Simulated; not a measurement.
All-electron atom: Rf4+ in [Rn] 5f14 (the NIST ground configuration). Calculated with a radial shooting solver on a logarithmic mesh with Libxc functionals: scalar-relativistic Kohn-Sham, LDA (Slater exchange, Perdew-Wang correlation), spin-polarised, spherical densities, finite nucleus; Fermi nuclear charge, rms radius 5.95 fm (estimated from 0.836 A^(1/3) + 0.57 fm).

Unscreened Slater integrals over Kohn-Sham orbitals (hartree). They are taken over the spin-up orbitals.

integral,value
"F0(5f,5f)",0.97571
"F2(5f,5f)",0.48730
"F4(5f,5f)",0.31998
"F6(5f,5f)",0.23574
"F0(5f,6p)",0.72937
"F2(5f,6p)",0.30722
"G2(5f,6p)",0.17959
"G4(5f,6p)",0.13597
"F0(5f,6s)",0.85586
"G3(5f,6s)",0.25065
"F0(5f,5d)",1.1068
"F2(5f,5d)",0.54184
"F4(5f,5d)",0.35525
"G1(5f,5d)",0.66006
"G3(5f,5d)",0.41045
"G5(5f,5d)",0.29407
"F0(6p,6p)",0.63211
"F2(6p,6p)",0.34729
"F0(6p,6s)",0.69436
"G1(6p,6s)",0.41875
"F0(6p,5d)",0.77194
"F2(6p,5d)",0.25290
"G1(6p,5d)",0.069791
"G3(6p,5d)",0.067559
"F0(6s,6s)",0.79100
"F0(6s,5d)",0.92970
"G2(6s,5d)",0.16217
"F0(5d,5d)",1.3051
"F2(5d,5d)",0.68822
"F4(5d,5d)",0.47019

The run behind this needed 0.43 s on one thread (processor not recorded).
